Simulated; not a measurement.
Reactions of `CC(O)N[SiH3]`.

Gas-phase electronic energies from the program, PBE0-D4/def2-TZVP geometries. CCSD(T)/CBS is the MP2 limit (def2-TZVPP, def2-QZVPP) plus CCSD(T) − MP2 in def2-TZVPP, frozen cores. This one scheme is used for every species. Functionals use def2-TZVPP. For Br, Mg, Sc outer-core shells are correlated without core-valence functions, which leaves a few kJ/mol of doubt a bond. Scalar relativity is left out up to krypton. Each species was taken in one conformer, which may not be the lowest.

| reaction | B2PLYP (kcal/mol) | CCSD(T)/CBS(def2) (kcal/mol) |
| --- | --- | --- |
| `CC(O)N[SiH3]` + `C#CO` → `C#CO[SiH3]` + `CC(N)O` | -11.7 | -10.9 |
| `CC(O)N[SiH3]` + H₂S → `CC(O)S` + `N[SiH3]` | 2.6 | 2.5 |
| `CC(O)N[SiH3]` + HBr → `[SiH3]Br` + `CC(N)O` | -11.2 | -11.3 |
| `CC(O)N[SiH3]` + `C=C(O)Cl` → `C=C(Cl)O[SiH3]` + `CC(N)O` | -10.6 | -10.3 |
| `CC(O)N[SiH3]` + `[OH][Sc]([Cl])[Cl]` → `[SiH3][O][Sc]([Cl])[Cl]` + `CC(N)O` | -15.8 | -15.7 |
| `CC(O)N[SiH3]` + `O[SiH](F)S` → `CO[SiH](F)S` + `OCN[SiH3]` | 17.1 | 18.9 |
| `CC(O)N[SiH3]` + `[OH][Zn][O][SiH3]` → `[SiH3][O][Zn][O][SiH3]` + `CC(N)O` | -15.3 | -14.8 |
| `CC(O)N[SiH3]` + `[OH][AlH][SiH3]` → `[SiH3][O][AlH][SiH3]` + `CC(N)O` | -15.7 | -15.0 |
| `CC(O)N[SiH3]` + H₂ → `CCO` + `N[SiH3]` | -14.2 | -12.5 |
| `CC(O)N[SiH3]` + `[NH2][Mg][SH]` → `C[S][Mg][NH2]` + `OCN[SiH3]` | 11.5 | 12.4 |

Largest T1 diagnostic: 0.016, for `[OH][Zn][O][SiH3]`.

Wall times of runs on species here (2 to 14 atoms): PBE0-D4/def2-TZVPP single point (24 runs), 0.05 to 5.5 s each on 2 to 4 threads, plus one NVIDIA H100 GPU for one of the runs; PBE0-D4/def2-TZVP vibrational analysis (21 runs), 0.15 s to 2.9 min each on 2 to 4 threads, plus one NVIDIA H100 GPU for one of the runs. They ran on various AMD EPYC, Arm Neoverse and Intel Xeon processors (where recorded). Some hosts and some GPUs were shared, and the program was a development build.
